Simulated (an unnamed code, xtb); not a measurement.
**Two isomers of C5H10Si**

Structure a is `C#C[Si@@H](C)CC`, a singlet and structure b is `C#C[Si](C)(C)C`, a singlet. Both are isolated molecules in the gas phase, relaxed with B3LYP-D3(BJ)/def2-SVP; each stands in its lowest conformer found.

a (Å):

```xyz
16

C    -3.1939   -1.2146   -1.1838
C    -2.3381   -0.4476   -0.7801
C    -0.5057    0.1717    1.5584
C     0.4466    0.5954   -1.3842
C     1.0750   -0.7981   -1.5124
Si   -1.0079    0.6853   -0.1817
H    -3.9526   -1.8883   -1.5382
H    -1.5600    2.0722   -0.1648
H    -1.3602    0.2360    2.2499
H    -0.1379   -0.8663    1.5684
H     0.2955    0.8260    1.9391
H     1.1999    1.3332   -1.0528
H     0.0896    0.9488   -2.3674
H     0.3314   -1.5416   -1.8416
H     1.4844   -1.1484   -0.5508
H     1.9008   -0.8075   -2.2421
```

b (Å):

```yaml
atoms:
  - { symbol: C, position_ang: [-3.3340, 0.1973, -1.5749] }
  - { symbol: C, position_ang: [-2.5860, 0.4705, -0.6531] }
  - { symbol: C, position_ang: [-2.1422, 0.1134, 2.3198] }
  - { symbol: C, position_ang: [-1.3718, 2.7602, 0.9108] }
  - { symbol: C, position_ang: [0.2526, 0.1832, 0.3591] }
  - { symbol: Si, position_ang: [-1.4506, 0.8859, 0.7480] }
  - { symbol: H, position_ang: [-3.9940, -0.0437, -2.3881] }
  - { symbol: H, position_ang: [-2.2159, -0.9814, 2.2219] }
  - { symbol: H, position_ang: [-1.4910, 0.3372, 3.1810] }
  - { symbol: H, position_ang: [-3.1485, 0.5030, 2.5412] }
  - { symbol: H, position_ang: [-0.7036, 3.0499, 1.7387] }
  - { symbol: H, position_ang: [-0.9901, 3.2209, -0.0142] }
  - { symbol: H, position_ang: [-2.3696, 3.1809, 1.1130] }
  - { symbol: H, position_ang: [0.9608, 0.4099, 1.1732] }
  - { symbol: H, position_ang: [0.2096, -0.9109, 0.2375] }
  - { symbol: H, position_ang: [0.6533, 0.6130, -0.5727] }
```

Quicker runs give these differences E(b) − E(a): GFN2-xTB +0.153 eV; HF/STO-3G −0.552 eV (at GFN2-xTB geometries); r2SCAN-D4/def2-SVP −0.528 eV (at GFN2-xTB geometries).

Q: Which of the two would you expect CCSD(T)/def2-SVP + ΔMP2/def2-TZVPP electronic energies to favour?

A: Structure b; the calculation gives E(b) − E(a) = −0.563 eV.

How the difference moves with the method:

```tsv
level	geometry	E(b) − E(a) (eV)	departure from the last row (eV)	job, with rough time for the two
GFN2-xTB	GFN2-xTB	+0.153	+0.715	optimisation
HF/STO-3G	GFN2-xTB	−0.552	+0.011	single point, 0.9 s
r2SCAN-D4/def2-SVP	GFN2-xTB	−0.528	+0.034	single point, 11 s
B3LYP-D3(BJ)/def2-SVP	B3LYP-D3(BJ)/def2-SVP	−0.488	+0.074	optimisation, 77 s
HF/def2-SVP	B3LYP-D3(BJ)/def2-SVP	−0.478	+0.084	part of the CCSD(T) run
MP2/def2-SVP	B3LYP-D3(BJ)/def2-SVP	−0.484	+0.079	part of the CCSD(T) run
CCSD(T)/def2-SVP	B3LYP-D3(BJ)/def2-SVP	−0.446	+0.117	single point
CCSD(T)/def2-SVP + ΔMP2/def2-TZVPP	B3LYP-D3(BJ)/def2-SVP	−0.563		single point, 2.8 min
```

As drawn, b has 1 C–Si, 1 C–H in place of 1 C–C, 1 Si–H.

GFN2-xTB puts the two in the other order. The largest departure from CCSD(T)/def2-SVP + ΔMP2/def2-TZVPP is that of GFN2-xTB, 0.715 eV. The last row adds to CCSD(T) the change of the MP2 difference between the two basis sets, here −0.117 eV.

With thermal terms from frequencies at re-optimised GFN2-xTB minima (ideal gas, soft modes damped towards free rotors, one conformer each, 298.15 K, 1 atm): the zero-point term adds +0.013 eV; ΔH is −0.528 and ΔG −0.548 eV.

The correlated steps freeze 10 core orbitals. Mirror images aren't counted in ΔG. Codes used: unnamed code, xtb 6.7.1; the last row on 2 threads of Arm Neoverse N1 on a shared host.
